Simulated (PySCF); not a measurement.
## A survey of 19F NMR shifts

PySCF calculation with geometry from GFN2-xTB and GIAO PBE0/pcSseg-1 shieldings; gas phase, non-relativistic, a single conformation, fast rotation and ring inversion assumed for equivalent nuclei.

Shieldings were converted by a linear fit to measured shifts: 19F (scatter 6.0 ppm rms, 7.0 ppm with the 5 outliers that the fit left out vs CFCl3, solution or neat liquid, with a term for F on sp3 carbon). Occasional misses reach two or three times the rms, and more in compound classes unlike the fitted ones.

(1) Give the 19F shifts of `C[C@@H](C#CCF)C(F)=C(F)F`.

(2) Match the shifts -71.1, -125.7, -153.4, -211.7 ppm to `C[C@](F)(C#N)S(C)(=O)=O`, `CSSCCC(F)(F)F`, `C=C[SiH2]OC(=C)C#CCCF`, `O=S(=O)(Cl)c1cc(F)cs1`.

## Answers

(1) 
| compound | environment | δ (ppm) |
| --- | --- | --- |
| [CH3:1][C@@H:2]([C:3]#[C:4][CH2:5][F:6])[C:7]([F:8])=[C:9]([F:10])[F:11] | F10: vinylic fluorine | -99.7 |
| [CH3:1][C@@H:2]([C:3]#[C:4][CH2:5][F:6])[C:7]([F:8])=[C:9]([F:10])[F:11] | F11: vinylic fluorine | -114.7 |
| [CH3:1][C@@H:2]([C:3]#[C:4][CH2:5][F:6])[C:7]([F:8])=[C:9]([F:10])[F:11] | F8: vinylic fluorine | -169.8 |
| [CH3:1][C@@H:2]([C:3]#[C:4][CH2:5][F:6])[C:7]([F:8])=[C:9]([F:10])[F:11] | F6: fluorine on an sp3 carbon | -218.8 |

(2) -71.1: CSSCCC(F)(F)F (fluorine of a CF3 group); -125.7: O=S(=O)(Cl)c1cc(F)cs1 (aryl fluorine); -153.4: C[C@](F)(C#N)S(C)(=O)=O (fluorine on an sp3 carbon); -211.7: C=C[SiH2]OC(=C)C#CCCF (fluorine on an sp3 carbon).

Run times: 5 timed runs behind this (PBE0/pcSseg-1 NMR shielding; inputs of 12 to 22 atoms) took 27 s to 1.9 min of wall time each (median 61 s), on one thread of Arm Neoverse V2 (where recorded). Some hosts were shared with other jobs, which can slow a run.
